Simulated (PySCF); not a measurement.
Ti (SMILES [Ti]), triplet.

Here is a job for PySCF.
```python
from pyscf import gto, scf, dft

mol = gto.M(
    atom='''
Ti    0.00000000    0.00000000    0.00000000
''',
    basis='cc-pvtz',
    spin=2,
    verbose=4,
)

mf = dft.UKS(mol)
mf.xc = 'b3lyp5'
mf.grids.atom_grid = (99, 590)
mf.grids.prune = None
mf.kernel()
```

Task: What does this run give for the dipole moment, HOMO energy, number of basis functions, <S^2>, total energy?

Result: 
```
Quantity                          Value
-------------------------  ------------
dipole moment                    0.00 D
HOMO energy                    -4.58 eV
number of basis functions            68
<S^2>                             2.002
total energy               -849.2994 Eh
```

These values belong to the state on which the SCF converged, which isn't shown to be the lowest.
